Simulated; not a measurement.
Reaction (redistribution): `C[Si](C)([SiH3])Cl` + `C#C[CH](F)[SnH3]` → `C#C[Si](C)(C)Cl` + `F[CH]([SiH3])[SnH3]`

Calculated with an electronic-structure code (gas phase, PBE0-D4/def2-TZVP geometries, no zero-point term in ΔE). CCSD(T)/CBS adds triple-zeta CCSD(T) − MP2 to the extrapolated MP2 energy (def2 sets, frozen cores). DFT in def2-TZVPP. B3LYP here is the variant with VWN-RPA as its local correlation; programs differ in this. def2 core potentials past Kr. For Sn outer-core shells are correlated without core-valence functions, which leaves a few kJ/mol of doubt a bond.

```csv
level,ΔE (kJ/mol),difference from CCSD(T)/CBS
PBE-D4,-29.8,24.1
r2SCAN-D4,-42.6,11.3
ωB97X-V,-45.8,8.1
PBE,-29.8,24.1
B3LYP,-43.8,10.1
HF/def2-TZVPP,-56.0,-2.1
SCS-MP2/def2-TZVPP,-58.2,-4.3
CCSD/def2-TZVPP,-52.3,1.6
CCSD(T)/def2-TZVPP,-51.8,2.1
MP2/def2-QZVPP,-58.5,-4.6
CCSD(T)/CBS,-53.9,0
```

Largest T1 diagnostic among the species: 0.013.

From PBE to PBE0 (25 % exact exchange), in def2-TZVPP and without D4, ΔE moves by −4.4 kJ/mol.

CCSD(T)/CBS has its own doubt, a few kJ/mol and more with outer-core shells, so smaller differences from it don't rank the levels.

Wall time of a run on species here: PBE0-D4/def2-TZVP vibrational analysis, 6.5 min. It ran on 4 threads (processor not recorded). Development build of the program.
